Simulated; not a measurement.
`CNB[SiH2]C`. Total charge 0; spin multiplicity 1.

Cartesian coordinates in Å:
```
C -0.315 2.604 0.391
N -0.101 1.194 0.150
B -0.879 0.142 0.604
Si -0.391 -1.758 0.142
C 1.167 -1.871 -0.914
H -1.205 2.727 1.007
H 0.534 3.053 0.915
H -0.463 3.151 -0.546
H 0.713 1.004 -0.416
H -1.837 0.420 1.275
H -0.185 -2.560 1.386
H -1.514 -2.418 -0.591
H 2.027 -1.441 -0.392
H 1.410 -2.909 -1.151
H 1.040 -1.337 -1.860
```

List the harmonic frequencies (cm⁻¹, unscaled) at PBE0-D4/def2-TZVP. (Best estimate.)

Computed: 81, 90, 142, 174, 191, 274, 368, 426, 587, 619, 677, 723, 753, 876, 887, 888, 936, 991, 1067, 1144, 1175, 1269, 1334, 1447, 1456, 1457, 1485, 1487, 1557, 2177, 2181, 2572, 3036, 3044, 3092, 3123, 3133, 3151, 3596.

Is this a minimum?

Yes, all 39 modes are real.

Give the ideal-gas thermochemistry at 298.15 K and 1 bar (rigid rotor, harmonic oscillator; point group Cs, symmetry number 1).

Zero-point energy 321.0 kJ/mol; H(298) − E = 345.3 kJ/mol; entropy 366.7 J/(mol·K), of which translation 164.6, rotation 113.5, vibration 88.6; G(298) − E = 235.9 kJ/mol. Modes under 100 cm⁻¹ are hindered rotations or soft bends, so the harmonic entropy is rough.

Wall-clock times of runs on this molecule (15 atoms): PBE0-D4/def2-TZVP relaxation, 21 s; PBE0-D4/def2-TZVP vibrational analysis, 2.9 min. They ran on 4 threads of Intel Xeon Platinum 8581C. The hosts were shared with other jobs. The program was a development build.
